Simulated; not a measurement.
Input:

Input:
```yaml
crystal:
  periodic: [false, false, false]
  atoms:
    - {symbol: As, position_ang: [-0.00000000, -0.00000000, -1.10258261]}
    - {symbol: As, position_ang: [0.00000000, 0.00000000, 1.10258261]}
basis:
  gaussian:
    orbitals: def2-TZVPD
hamiltonian:
  xc: {name: wB97X}
```

**Question.** What final total energy does it print?

**Answer.** -4471.82002 Eh (wB97X/def2-TZVPD). The basis has 108 functions.
